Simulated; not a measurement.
Values are calculated unless marked as measured or tabulated.
Lv, 116 electrons, occupied as [Rn] 5f14 6d10 7s2 7p4 (a chosen configuration; the ground configuration is not known). Level of theory: scalar-relativistic Kohn-Sham, PBE, spin-polarised, spherical densities, point nucleus; open shells are filled with parallel spins first (spin-orbit coupling, left out, can overturn this in heavy ions) (a radial shooting solver on a logarithmic mesh with Libxc functionals).

Unscreened Slater integrals over Kohn-Sham orbitals (hartree). They are taken over the spin-up orbitals.

F0(7p,7p): 0.29893
F2(7p,7p): 0.16111
F0(7p,7s): 0.35046
G1(7p,7s): 0.15966
F0(7p,6d): 0.36907
F2(7p,6d): 0.12180
G1(7p,6d): 0.050061
G3(7p,6d): 0.040727
F0(7s,7s): 0.46281
F0(7s,6d): 0.52198
G2(7s,6d): 0.17702
F0(6d,6d): 0.63922
F2(6d,6d): 0.34328
F4(6d,6d): 0.23246

Derived for the open shells (J is the average intra-shell exchange parameter used in DFT+U). 7p: J = F2/5 = 0.03222 hartree.

The calculation behind this took 0.43 s of wall time on one thread (processor not recorded).
